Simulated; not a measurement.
A set of 12 reactions (group exchange), with CCSD(T)/CBS values in kJ/mol:

```
                                                                      reaction      ΔE
    `[CH3][Al]([NH2])[SH]` + `C=CC(C)C` → `[CH3][Al]([CH3])[NH2]` + `C=CC(C)S`   122.1
`C=CS[Si](F)(F)F` + `O[SiH](O)[SiH3]` → `C=C[Si](O)(O)[SiH3]` + `F[Si](F)(F)S`   -54.3
                             `S[SiH2][TeH]` + SiH₄ → `[SiH3][TeH]` + `[SiH3]S`     6.2
                          `CC(O)[SeH]` + `C[SiH2]N` → `C[SiH](N)[SeH]` + `CCO`  -117.9
                             `C=C[CH2][GaH2]` + `BC` → `B[CH2][GaH2]` + `C=CC`   -24.9
               `S[SiH2][TeH]` + `C=[CH][AlH2]` → `C=[C]([AlH2])[SiH2]S` + H₂Te    33.7
                                 `F[SiH]1BO1` + SiH₄ → `[SiH3][SiH]1BO1` + H–F   130.9
                    `N=[C](Cl)[AlH][F]` + `CBC` → `C[BH][AlH][F]` + `CC(=N)Cl`    64.1
          `CC(=O)OB(F)F` + `F[C@@H]1C=C[C@H]1F` → `CC(=O)OBF` + `FC1C=CC1(F)F`   181.8
       `[AlH2][NH][SiH2][SiH3]` + `O=CCS` → `O=C[SiH2][SiH3]` + `[AlH2][NH]CS`   129.2
      `C[SiH](O)O[Si](C)(O)O` + `CC1=NC1` → `CCC1=NC1` + `C[SiH](O)O[SiH](O)O`    45.1
              `C[N](C)[In]([SH])[Cl]` + `CC` → `C[CH2][In]([SH])[N](C)C` + HCl   142.9
```

Computed with an electronic-structure code on PBE0-D4/def2-TZVP structures; ΔE is electronic, products minus reactants. CCSD(T)/CBS is the MP2 limit (def2-TZVPP, def2-QZVPP) plus CCSD(T) − MP2 in def2-TZVPP, frozen cores. This one scheme is used for every species. DFT in def2-TZVPP. def2 core potentials past Kr. For Ga, In, Se, Te outer-core shells are correlated without core-valence functions, which leaves a few kJ/mol of doubt a bond. Scalar relativity is left out up to krypton. Each species was taken in one conformer, which may not be the lowest. Close contacts that the SMILES don't draw, and that count in the energies: S···Al 2.57 Å in `C=[C]([AlH2])[SiH2]S`.

(1) Give the mean, mean absolute and largest difference (level minus CCSD(T)/CBS, kJ/mol) for: PBE-D4, r2SCAN-D4, ωB97X-V, B2PLYP, PBE, HF/def2-TZVPP, MP2/def2-TZVPP, SCS-MP2/def2-TZVPP, CCSD/def2-TZVPP, HF/def2-QZVPP, MP2/def2-QZVPP, SCS-MP2/def2-QZVPP, MP2/CBS(def2), CCSD/CBS(def2). (Estimate.)

The largest T1 diagnostic in the set is 0.017, for `[SiH3][SiH]1BO1` (customary mark 0.02).

CCSD(T)/CBS is a level of theory with its own doubt, and the functionals carry their triple-zeta basis error, so these figures describe this set and don't rank the functionals.

Results:

(1) The program gave:
| level | mean | mean absolute | largest |
| --- | --- | --- | --- |
| PBE-D4 | -4.8 | 7.2 | -20.4 |
| r2SCAN-D4 | 0.2 | 3.4 | -10.0 |
| ωB97X-V | -0.9 | 3.8 | -9.9 |
| B2PLYP | 1.3 | 3.2 | 11.0 |
| PBE | -4.3 | 6.0 | -16.0 |
| HF/def2-TZVPP | 5.7 | 13.1 | 39.0 |
| MP2/def2-TZVPP | 1.9 | 3.2 | 6.6 |
| SCS-MP2/def2-TZVPP | 1.5 | 3.2 | 13.4 |
| CCSD/def2-TZVPP | -0.2 | 2.9 | 6.9 |
| HF/def2-QZVPP | 5.9 | 13.3 | 38.8 |
| MP2/def2-QZVPP | 2.5 | 2.9 | 7.0 |
| SCS-MP2/def2-QZVPP | 2.2 | 3.2 | 13.0 |
| MP2/CBS(def2) | 2.9 | 3.3 | 7.2 |
| CCSD/CBS(def2) | 0.8 | 2.4 | 5.1 |

Wall times of runs on species here (2 to 19 atoms): PBE-D4/def2-TZVPP single point (46 runs), 0.2 to 21 s each on 2 to 4 threads, plus one NVIDIA H100 GPU for 6 of the runs; r2SCAN-D4/def2-TZVPP single point (46 runs), 0.5 to 18 s each on 2 to 4 threads, plus one NVIDIA H100 GPU for 6 of the runs; wB97X-V/def2-TZVPP single point (46 runs), 0.4 to 16 s each on 2 to 4 threads, plus one NVIDIA H100 GPU for 6 of the runs; MP2/def2-QZVPP single point (38 runs), 3.8 to 46 s each on 2 to 4 threads, plus one NVIDIA H100 GPU for 6 of the runs; PBE0-D4/def2-TZVP relaxation (46 runs), 0.65 s to 3.4 min each on 2 to 4 threads, plus one NVIDIA H100 GPU for 7 of the runs; PBE0-D4/def2-TZVP vibrational analysis (35 runs), 1.2 s to 3.7 min each on 2 to 4 threads, plus one NVIDIA H100 GPU for one of the runs. They ran on various AMD EPYC, Arm Neoverse and Intel Xeon processors (where recorded). Some hosts and some GPUs were shared, so the times are rough. The program was a development build.
